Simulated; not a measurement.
Values are calculated unless marked as measured or tabulated.
Ca7+, configuration [Ne] 3s2 3p1.

Level of theory: scalar-relativistic Kohn-Sham, PBE, spin-polarised, spherical densities, finite nucleus; open shells are filled with parallel spins first; Fermi nuclear charge, rms radius 3.4776 fm (a radial shooting solver on a logarithmic mesh with Libxc functionals).

Energy parts (hartree):
part                       energy
total                  -663.57660
kinetic                 668.39036
electron-nucleus      -1511.59826
Hartree                 211.85265
exchange-correlation    -32.22134

Orbitals (lengths in bohr, moments of r in powers of bohr; r(90%) holds 90 % of the orbital's charge):
orbital,occ.,eigenvalue (hartree),r(90%),<r^4>,<r>
1s up,1,-150.3658,0.137,0.0001623,0.07683
1s down,1,-150.3504,0.137,0.0001623,0.07682
2s up,1,-20.15125,0.563,0.04232,0.3619
2s down,1,-20.13641,0.562,0.04215,0.3618
2p up,3,-17.26514,0.535,0.03492,0.3247
2p down,3,-17.24478,0.534,0.03477,0.3246
3s up,1,-5.82958,1.49,2.102,1.021
3s down,1,-5.73040,1.50,2.133,1.023
3p up,1,-5.05064,1.56,2.488,1.049
3p down,0,-4.95427,1.57,2.538,1.052

The highest occupied level is 3p up at -137.43 eV. For comparison, the ionisation energy in NIST's Atomic Spectra Database is 147.2 eV (measured). In exact Kohn-Sham theory the highest level is minus the ionisation energy, but local and semilocal functionals leave it too shallow, through self-interaction and a potential that decays too fast; potentials with the right tail come closer. The density falls to 0.001 e/bohr^3 at r = 2.24 bohr.

Cost: the calculation behind this took 0.15 s (wall time) on one thread (processor not recorded).
